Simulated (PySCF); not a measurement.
**Computed NMR parameters against published values**

Geometry (Å), atoms numbered from 1 in this order:
```xyz
14

C    -2.074    0.161    0.021
C    -0.591   -0.031   -0.027
C     0.287    1.016    0.230
C     1.651    0.784    0.195
C     2.093   -0.497   -0.099
N     1.272   -1.503   -0.346
C    -0.028   -1.272   -0.310
H    -2.576   -0.524   -0.659
H    -2.341    1.182   -0.240
H    -2.440   -0.037    1.029
H    -0.098    2.001    0.455
H     2.355    1.580    0.389
H     3.148   -0.734   -0.142
H    -0.657   -2.129   -0.519
```

Published estimates (parent shift plus substituent increments) and measurements: δ 13C C7 151.1; C5 147.5; C3 135.9; C2 132.6; C4 122.8; δ 1H H14 8.44; H13 8.42; H11 7.46; H12 7.18 ppm (estimated from measurements, as parent shift plus tabulated substituent increment; solution, not stated per compound (mostly CDCl3 or CCl4); Pretsch, Buehlmann, Badertscher, Structure Determination of Organic Compounds, 4th ed. (2009)).

Computed data (PySCF 2.14.0 with density-fitted response routines): σ from GIAO-PBE0/pcSseg-1, geometry from GFN2-xTB. Fast rotation and ring inversion assumed for equivalent nuclei, no solvent model, single conformer, relativity neglected.

Q: Set the calculated values beside the experiment.

A: 
Reference values: estimated from measurements, as parent shift plus tabulated substituent increment (solution, not stated per compound (mostly CDCl3 or CCl4); Pretsch, Buehlmann, Badertscher, Structure Determination of Organic Compounds, 4th ed. (2009)).
| atoms | quantity | reference | computed | computed, scaled |
| --- | --- | --- | --- | --- |
| C7 | δ 13C | 151.1 | 156.0 | 149.8 |
| C5 | δ 13C | 147.5 | 153.0 | 146.9 |
| C3 | δ 13C | 135.9 | 141.7 | 135.9 |
| C2 | δ 13C | 132.6 | 137.8 | 132.1 |
| C4 | δ 13C | 122.8 | 128.1 | 122.6 |
| H14 | δ 1H | 8.44 | 8.86 | 8.45 |
| H13 | δ 1H | 8.42 | 8.80 | 8.39 |
| H11 | δ 1H | 7.46 | 7.72 | 7.37 |
| H12 | δ 1H | 7.18 | 7.34 | 7.02 |

Computed shifts are σ(ref) − σ with the named reference compound (TMS for H and C) calculated as an isolated molecule at the same level. The measured values may be among those fitted. Shieldings were converted by linear fits to measured shifts (mostly CDCl3, TMS scale, for H and C): 13C: δ = 179.97 − 0.974σ (rms 2.1 ppm, 958 shifts, 2.3 ppm with the 13 outliers that the fit left out); 1H: δ = 30.01 − 0.943σ (rms 0.17 ppm, 504 shifts, 0.18 ppm with the 4 outliers that the fit left out). A few per cent of atoms miss by over 2 rms, more outside the fitted compound classes.

Q: How far are the unscaled 13C shifts from the references?

A: Mean signed difference +5.34 ppm, mean absolute 5.34 ppm over 5 comparisons; the largest is +5.8 ppm at C3 (aromatic CH).

Q: How far are the unscaled 1H shifts from the references?

A: Mean signed difference +0.31 ppm, mean absolute 0.31 ppm over 4 comparisons; the largest is +0.42 ppm at H14 (hydrogen on an aromatic CH next to a ring nitrogen).

Run time: the PBE0/pcSseg-1 NMR shielding run behind this (14 atoms in its input) took 20 s of wall time on one thread (processor not recorded).
